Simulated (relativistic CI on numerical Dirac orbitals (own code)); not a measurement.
Calculated at this level of theory: Dirac-Coulomb-Breit CI, separate exchange-only KLI orbitals for each configuration, model QED (radiative potential, 1s self-energy scaled to tabulated hydrogen-like ionisation energies), unscaled Slater integrals (own radial code, finite nucleus).

The strongest absorption lines from the ground level of an ion, among the configurations computed and to levels below about 35100 eV (vacuum wavelength in nm, gf): 0.03619 (0.059), 0.03717 (0.061), 0.03789 (2.1e-05), 0.04546 (0.17), 0.04896 (0.00045), 0.04943 (0.27), 0.15957 (0.5), 3.5046 (0.0061).

Problem. Which ion is it?
A. Rg CVIII
B. Lr CII
C. Lr XCVIII
D. Lr C

Solution. D. Lr C has 4 electrons and the ground level 2s² ¹S0; the strongest line goes to 2s2p ¹P°1. The pattern of lines fixes the number of electrons, and along that sequence the line energies rise steadily with the charge (about as its square where n changes within one kind of shell, about linearly where n is kept but much faster in heavy ions where fine structure, which grows about as Z⁴, sets the gap, and irregularly where shells cross), which fixes Z. Configurations outside the model, such as inner-shell arrays, can give stronger lines. At this charge energies of transitions that change n are usually good to better than 1 %, and those within a shell (Δn = 0) to a few per cent.

LS names give the leading component of a level, which can be under half, so a name can repeat, a term be missing and a line seem to break the LS rules.

Run time: the calculation behind this took 1.1 s of wall time on one thread (processor not recorded).
